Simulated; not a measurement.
Reaction (silylene formation by 1,1-elimination): `F/C(=N\[SiH3])[SiH2]Cl` → `F/C=N/[SiH3]` + `[SiH]Cl`

Program: an electronic-structure code. Geometries: PBE0-D4/def2-TZVP. ΔE: electronic, gas phase. CCSD(T)/CBS adds triple-zeta CCSD(T) − MP2 to the extrapolated MP2 energy (def2 sets, frozen cores). This one scheme is used for every species. Double bonds are as drawn, so ΔE can hold a change between cis and trans. DFT in def2-TZVPP. One conformer a species, not always the lowest.

| level | ΔE (kJ/mol) |
| --- | --- |
| PBE-QIDH | 196.8 |
| PBE | 174.1 |
| revPBE | 159.3 |
| LC-ωPBE | 198.8 |
| CCSD/def2-SVP | 170.9 |
| CCSD(T)/def2-SVP | 174.2 |
| HF/def2-TZVPP | 164.1 |
| HF/CBS(def2) | 164.1 |

Question: What does CCSD(T)/CBS give? (Best estimate.)

Answer: the program gave: +185.6 kJ/mol. The listed levels differ from it by 11.2, -11.5, -26.3, 13.2, -14.7, -11.4, -21.5, -21.5 kJ/mol.

Largest T1 diagnostic among the species: 0.014.

From PBE to PBE0 (25 % exact exchange), in def2-TZVPP and without D4, ΔE moves by +9.0 kJ/mol. In def2-TZVPP, CCSD(T) changes the Hartree–Fock value by +15.4 kJ/mol (the triples alone add +4.4 kJ/mol) and MP2 changes it by +32.1 kJ/mol. Leaving LDA and LC-ωPBE aside and taking each functional with its dispersion term where it has one, the values, not all of them listed here, spread over 31.3 kJ/mol, from BLYP-D4 to r2SCAN-D4. LDA lies +31.9 kJ/mol from PBE without D4.

CCSD(T)/CBS has its own doubt, a few kJ/mol and more with outer-core shells, so smaller differences from it don't rank the levels.

Wall times of runs on species here (3 to 11 atoms): BLYP-D4/def2-TZVPP single point (3 runs), 1.2 to 1.4 s each; LC-wPBE/def2-TZVPP single point (3 runs), 1.6 to 2.2 s each; PBE0-D4/def2-TZVP relaxation (3 runs), 5.5 to 43 s each; PBE0-D4/def2-TZVP vibrational analysis (3 runs), 11 s to 1.9 min each. They ran on 2 to 4 threads of AMD EPYC 9R14 or Intel Xeon 6975P-C (where recorded). Some hosts were shared, so the times are rough. The program was a development build.
